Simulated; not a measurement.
All-electron atom: Np70+ in [Ar] 3d4.75 4f0.25 (fractional occupations, a model configuration). Calculated with a radial shooting solver on a logarithmic mesh with Libxc functionals: non-relativistic Kohn-Sham, PBE, spin-polarised, spherical densities, point nucleus; open shells are filled with parallel spins first (spin-orbit coupling, left out, can overturn this in heavy ions); relativity is left out, which matters for an element this heavy.

Normalised radial functions P(r) = r R(r), r in bohr:

```
   r/bohr * 3p up, o 4f up (the largest magnitude, 2.87, reaches the edge; | marks zero, & curves that meet)
0.0007593                             &
0.0008561                             &
0.0009576                             &
  0.00108                             &
 0.001208                             &
 0.001362                             &
 0.001523                             &
 0.001703                             &
 0.001921                             &
 0.002148                             &
 0.002422                             &
 0.002709                             o*
 0.003055                             o*
 0.003417                             o*
 0.003852                             o*
 0.004309                             o*
 0.004819                             o*
 0.005434                             o *
 0.006078                             o *
 0.006853                             o  *
 0.007665                             o  *
 0.008642                             o   *
 0.009666                             o    *
   0.0109                             o     *
  0.01219                             o      *
  0.01363                             o       *
  0.01537                             o        *
   0.0172                             o         *
  0.01939                             o           *
  0.02169                             o            *
  0.02445                             o             *
  0.02735                             o              *
  0.03083                             o               *
  0.03449                             o               *
  0.03858                             |o              *
  0.04349                             |o             *
  0.04865                             |o           *
  0.05485                             | o      *
  0.06135                             |  o *
  0.06917                             *   o
  0.07737                       *     |    o
  0.08724                 *           |      o
  0.09758            *                |        o
   0.1091       *                     |          o
   0.1231    *                        |            o
   0.1376  *                          |              o
   0.1552  *                          |                 o
   0.1736     *                       |                   o
   0.1957        *                    |                    o
   0.2189             *               |                    o
   0.2468                 *           |                   o
   0.2761                     *       |                  o
   0.3088                        *    |               o
   0.3482                          *  |           o
   0.3894                            *|        o
   0.4391                             *     o
   0.4911                             *   o
   0.5537                             * o
   0.6193                             *o
   0.6983                             &
    0.781                             &
```

3p up: eigenvalue -8841.5 eV, 1 radial node at r = 0.0692 bohr, <r> = 0.152 bohr, 90 % of the charge inside 0.224 bohr. 4f up: eigenvalue -4364.6 eV, 0 radial nodes, <r> = 0.242 bohr, 90 % of the charge inside 0.353 bohr.

Cost: the calculation behind this took 0.1 s (wall time) on one thread of Intel Xeon Platinum 8375C. The host was shared with other jobs, which can slow a run.
